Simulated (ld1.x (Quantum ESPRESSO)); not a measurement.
Ru: ultrasoft pseudisation with PBEsol, fully relativistic reference atom.

Ru (Z = 44), ultrasoft, made with ld1.x (Quantum ESPRESSO) 7.5 (PBEsol, fully relativistic). Core [Kr], reference 4d7 5s1 5p0. Waves: 5s (bound): rcut 1.80, rcutus 2.40 bohr; 5s channel at 0.5 Ry: rcut 1.80, rcutus 2.40 bohr; 5p (bound, empty): rcut 2.05, rcutus 2.90 bohr; 5p channel at 1.15 Ry: rcut 2.05, rcutus 2.90 bohr; 4d (bound): rcut 0.40, rcutus 0.50 bohr; 4d channel at 0.05 Ry: rcut 0.40, rcutus 0.50 bohr. Local part: all-electron potential smoothed inside 1.10 bohr (lloc = -1). Core correction: Bessel-smoothed model core inside 0.30 bohr. Augmentation charge: built from norm-conserving waves at rcut, not smoothed further.

Open shells are filled in proportion to 2j + 1 (rel_dist='average').

**Question.** Is a potential produced?

**Answer.** No. ld1.x (Quantum ESPRESSO) 7.5 stopped with "run_pseudo: Errors in PS-KS equation": the pseudo-atom solver did not find the valence states with the expected number of nodes, which is the usual sign of a ghost state. The 4d radius of 0.40 bohr lies inside the outermost node of the all-electron wave at 0.48 bohr. Before that it printed "Warning: n=3, l=2 expected 0 nodes, found 1".

Run time: the calculation behind this lasted 0.82 s of wall time on one thread (processor not recorded).
